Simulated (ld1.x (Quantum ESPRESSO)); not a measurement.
**Building the RRKJ potential for lithium (PBE, non-relativistic).**

ld1.x (Quantum ESPRESSO) 7.5 input, shortened:

```
&input
   title='Li', zed=3., rel=0, dft='PBE', iswitch=3,
   config='[He] 2s0.75 2p0.25 3d-2'
 /
 &inputp
   pseudotype=2, tm=.false., lloc=0,
   nlcc=.false.
 /
3
2P  2  1   0.25   0.00  4.20  4.20  0.0
3D  3  2  -2.00  -0.15  4.40  4.40  0.0
1S  1  0   2.00   0.00  0.55  0.55  0.0
 &test
   configts(1)='1s2 2s0.75 2p0.25'
 /
```

Occupied shells without a wave of their own: 2s. They enter only through the test configuration that unscreens the potential.

All-electron outer shells of the reference configuration (PBE, non-relativistic, ld1.x):

| shell | level (eV) | outermost node (bohr) | outermost maximum (bohr) |
| --- | --- | --- | --- |
| 1s | -52.24 | – | 0.36 |
| 2s | -3.01 | 0.83 | 3.12 |
| 2p | -1.22 | – | 3.81 |

Q: Does this generation succeed?

A: No. ld1.x (Quantum ESPRESSO) 7.5 stopped with "compute_chi: n is too large": the Bessel-function wave could not be built (negative determinant in compute_phi), and the routine for χ then failed on it.

Timing: the run behind this lasted 0.05 s of wall time on one thread (processor not recorded).
